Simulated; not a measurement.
Reactions of `C[SiH2][SbH][SH]`.

Computed with an electronic-structure code on PBE0-D4/def2-TZVP structures; ΔE is electronic, products minus reactants. CCSD(T)/CBS adds triple-zeta CCSD(T) − MP2 to the extrapolated MP2 energy (def2 sets, frozen cores). This one scheme is used for every species. DFT in def2-TZVPP. B3LYP here is the variant with VWN-RPA as its local correlation; programs differ in this. Elements past krypton have def2 core potentials. For Sb outer-core shells are correlated without core-valence functions, which leaves a few kJ/mol of doubt a bond. Each species was taken in one conformer, which may not be the lowest.

```csv
reaction,CCSD(T)/CBS(def2) (eV)
`C[SiH2][SbH][SH]` + CH₃OH → `CO[SiH2]C` + `[SH][SbH2]`,?
`C[SiH2][SbH][SH]` + NH₃ → `[NH2][SbH][SH]` + `C[SiH3]`,0.48
`C[SiH2][SbH][SH]` → `[CH3][SbH][SH]` + `[SiH2]`,?
`C[SiH2][SbH][SH]` + `PS` → `C[SiH2]SP` + `[SH][SbH2]`,-0.28
`C[SiH2][SbH][SH]` + `S[SiH](Cl)Cl` → `C[SiH2]S[SiH](Cl)Cl` + `[SH][SbH2]`,-0.37
`C[SiH2][SbH][SH]` → `C[SiH2][S][SbH2]`,?
`C[SiH2][SbH][SH]` + H–F → `[F][SbH][SH]` + `C[SiH3]`,-0.06
`C[SiH2][SbH][SH]` + `CC` → `C[CH2][SbH][SH]` + `C[SiH3]`,0.55
`C[SiH2][SbH][SH]` + `OC(F)(F)F` → `C[SiH2]OC(F)(F)F` + `[SH][SbH2]`,-0.60
`C[SiH2][SbH][SH]` + H₂ → `[SH][SbH2]` + `C[SiH3]`,0.20
```

(1) Fill in the missing values. (Best estimate.)

Largest T1 diagnostic: 0.014, for `[F][SbH][SH]`.

Results:

(1) The calculation gave: `C[SiH2][SbH][SH]` + CH₃OH → `CO[SiH2]C` + `[SH][SbH2]`: -0.56 eV; `C[SiH2][SbH][SH]` → `[CH3][SbH][SH]` + `[SiH2]`: +2.98 eV; `C[SiH2][SbH][SH]` → `C[SiH2][S][SbH2]`: -0.32 eV.

Wall-clock times of runs on species here (2 to 12 atoms): PBE0-D4/def2-TZVPP single point (21 runs), 0.05 to 9.5 s each on 2 to 4 threads, plus one NVIDIA H100 GPU for 2 of the runs; PBE0-D4/def2-TZVP vibrational analysis (17 runs), 0.15 s to 2.2 min each on 2 to 4 threads. They ran on various AMD EPYC, Arm Neoverse and Intel Xeon processors (where recorded). Some hosts and some GPUs were shared with other jobs. The program was a development build.
